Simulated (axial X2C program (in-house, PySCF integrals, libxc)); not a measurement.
## LvC⁺: a run with one poor setting

Computed with an in-house relativistic program for diatomic molecules. Two-component (2c) means X2C with spin–orbit coupling and atomic mean-field two-electron Coulomb and Gaunt terms. Basis: Lv dyall-v2z [12s14p10d6f], C dyall-v2z [6s5p1d] (cores contracted in-house); Gaussian nuclei, density fitting, unrestricted open shells. Masses: Lv 293 u (mass number), C 12.000 u.

One setting of this run was spoiled on purpose, so its numbers are not properties of LvC⁺. Level: TPSSh, 2c; state Ω = 1/2 (⟨Sz⟩ = 0.70, ⟨Lz⟩ = -0.20 at TPSSh).

```csv
R (Å),E − E(lowest point) (eV),SCF iterations
2.009,1.4429,9
2.097,0.8303,9
2.156,0.5390,10
2.207,not converged,10
2.255,0.2141,10
2.329,0.0740,8
2.404,0.0000,10
2.478,not converged,10
2.565,not converged,10
2.651,not converged,10
2.763,not converged,10
2.899,not converged,10
3.098,not converged,10
```

Output at the reference distance:

```
two-component X2C + atomic mean field  TPSSh
basis functions 172  fitting functions 987  grid points 5082
iter        total energy     max residual
   1     -52161.709653537     4.39e-01
   2     -52161.710642492     7.08e-03
   3     -52161.705123054     2.18e-02
   4     -52161.708891486     1.43e-02
   5     -52161.711317154     7.14e-04
   6     -52161.711324400     9.23e-05
   7     -52161.711324494     1.23e-04
   8     -52161.711324575     5.38e-05
   9     -52161.711324588     5.51e-05
  10     -52161.711324609     4.58e-06
NOT converged
one-electron -69968.40974144  Coulomb 18511.92588550  exact exchange -76.60230358  xc functional -706.23327203  nuclear repulsion 148.63088733  atomic mean-field constant -71.02278038
```

Problem. Which setting was spoiled?
A. virtual space cut too low
B. too few iterations allowed
C. density fitting set too sparse
D. integration grid too coarse
E. an excited determinant was followed

Solution. B. Too few iterations allowed: 5 iterations an attempt, two attempts.

Of two timed runs behind this (inputs of 2 atoms), the shorter took 18 s of wall time and the longer 35 s, on one thread of Arm Neoverse V1. The hosts were shared, so the times are rough.
